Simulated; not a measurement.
The potassium ion K1.5+, configuration [Ne] 3s2 3p(up 2.75, down 2.75) (fractional occupations, a model configuration). Calculated with a radial shooting solver on a logarithmic mesh with Libxc functionals: scalar-relativistic Kohn-Sham, SCAN, spin-polarised, spherical densities, finite nucleus; meta-GGA in the generalised Kohn-Sham scheme; Fermi nuclear charge, rms radius 3.4349 fm.

Normalised radial functions P(r) = r R(r), r in bohr:

```
   r/bohr * 3s, o 3p (the largest magnitude, 0.985, reaches the edge; | marks zero, & curves that meet)
 0.007726                             o  *
 0.008711                             o  *
 0.009744                             o   *
  0.01099                             o   *
  0.01239                             o   *
  0.01397                             o    *
  0.01575                             o    *
  0.01775                             |o    *
  0.02002                             |o    *
  0.02239                             |o    *
  0.02525                             |o     *
  0.02846                             |o     *
  0.03209                             |o     *
  0.03618                             | o    *
   0.0408                             | o     *
    0.046                             |  o   *
  0.05145                             |  o   *
  0.05801                             |   o  *
  0.06541                             |    o*
  0.07375                             |    &
  0.08315                             |   * o
  0.09375                             | *    o
   0.1057                             *       o
   0.1182                           * |        o
   0.1333                         *   |         o
   0.1503                       *     |          o
   0.1695                    *        |           o
   0.1911                  *          |           o
   0.2154                 *           |           o
   0.2429                *            |           o
   0.2717               *             |          o
   0.3063                *            |        o
   0.3454                  *          |      o
   0.3894                     *       |   o
   0.4391                         *   |o
    0.495                          o  |*
   0.5582                      o      |      *
   0.6243                 o           |           *
   0.7039             o               |                 *
   0.7936          o                  |                     *
   0.8948       o                     |                        *
    1.009     o                       |                          *
    1.138    o                        |                          *
    1.283     o                       |                        *
    1.435      o                      |                      *
    1.617         o                   |                  *
    1.824            o                |              *
    2.056               o             |          *
    2.318                  o          |       *
    2.614                     o       |    *
    2.947                        o    |  *
    3.297                          o  | *
    3.717                           o |*
    4.191                            o*
    4.725                            o*
```

3s: eigenvalue -50.145 eV, 2 radial nodes at r = 0.107, 0.481 bohr, <r> = 1.25 bohr, 90 % of the charge inside 1.88 bohr. 3p: eigenvalue -32.462 eV, 1 radial node at r = 0.451 bohr, <r> = 1.39 bohr, 90 % of the charge inside 2.14 bohr.

The run behind this needed 0.14 s of wall time on one thread (processor not recorded).
